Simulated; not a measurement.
Isolated molecules relaxed with PBE0-D4/def2-TZVP; ΔE leaves out vibrations. CCSD(T)/CBS is the MP2 limit (def2-TZVPP, def2-QZVPP) plus CCSD(T) − MP2 in def2-TZVPP, frozen cores. This one scheme is used for every species. Functionals use def2-TZVPP. One conformer a species, not always the lowest.

Consider the cleavage of the Si–B bond: `CB[SiH2]O` + `N=C(N)S` → `N=C(S)N[SiH2]O` + `BC`.

`CB[SiH2]O`:

Cartesian coordinates in Å:
```
C -0.125 -1.579 -0.582
B 0.182 -0.667 0.636
Si 0.245 1.346 0.586
O 0.135 2.027 -0.924
H 0.018 -1.128 -1.566
H -1.205 -1.792 -0.486
H 0.360 -2.557 -0.545
H 0.333 -1.183 1.712
H 1.543 1.833 1.127
H -0.838 1.869 1.479
H -0.649 1.831 -1.437
```

`N=C(N)S`:

Cartesian coordinates in Å:
```
N -1.016 -1.201 -0.238
C -0.145 -0.294 -0.096
N -0.456 0.928 0.443
S 1.567 -0.491 -0.565
H -0.609 -2.083 -0.527
H -1.448 1.058 0.576
H 0.028 1.725 0.067
H 2.079 0.358 0.341
```

`N=C(S)N[SiH2]O`:

Cartesian coordinates in Å:
```
N -1.424 -0.247 1.096
C -0.941 0.674 0.371
S -1.953 2.057 -0.082
N 0.331 0.760 -0.159
Si 1.465 -0.553 -0.259
O 1.112 -1.657 -1.415
H -0.730 -0.953 1.333
H -2.985 1.665 0.678
H 0.527 1.606 -0.673
H 2.746 0.064 -0.653
H 1.516 -1.203 1.074
H 0.337 -2.210 -1.310
```

`BC`:

Cartesian coordinates in Å:
```
B -0.369 -0.511 0.613
C 0.252 0.340 -0.522
H -1.463 -0.267 1.037
H 0.256 -1.390 1.136
H -0.465 0.824 -1.186
H 0.757 1.159 0.022
H 1.033 -0.156 -1.100
```

| level | ΔE (eV) |
| --- | --- |
| PBE-D4 | -0.67 |
| ωB97X-V | -0.84 |
| CCSD/def2-TZVPP | -0.89 |
| CCSD(T)/def2-TZVPP | -0.88 |

(1) What does CCSD(T)/CBS give? (An estimate is asked.)

Largest T1 diagnostic among the species: 0.014.

Results:

(1) The program gave: -0.88 eV. The listed levels differ from it by 0.21, 0.04, -0.01, 0.00 eV.

The D4 term adds −0.06 eV with B3LYP and −0.03 eV with PBE0; it sums over pairs of atoms, weighted by their polarisabilities, and B3LYP, whose exchange is more repulsive, gets the larger term. From PBE to PBE0 (25 % exact exchange), in def2-TZVPP and without D4, ΔE moves by −0.08 eV.

B3LYP here is the variant with VWN-RPA as its local correlation; programs differ in this.

CCSD(T)/CBS has its own doubt, a few kJ/mol and more with outer-core shells, so smaller differences from it don't rank the levels.

Wall-clock times of runs on species here (7 to 12 atoms): PBE0-D4/def2-TZVPP single point (4 runs), 0.85 to 3.1 s each on 2 to 4 threads, plus one NVIDIA H100 GPU for one of the runs; wB97X-V/def2-TZVPP single point (4 runs), 1.9 to 9.5 s each on 2 to 4 threads, plus one NVIDIA H100 GPU for one of the runs; CCSD(T)/def2-TZVPP single point (4 runs), 4.9 s to 6.2 min each on 2 to 4 threads, plus one NVIDIA H100 GPU for one of the runs; PBE0-D4/def2-TZVP vibrational analysis (3 runs), 29 s to 2.7 min each on 2 to 4 threads. They ran on various AMD EPYC, Arm Neoverse and Intel Xeon processors (where recorded). Some hosts and some GPUs were shared with other jobs. The program was a development build.
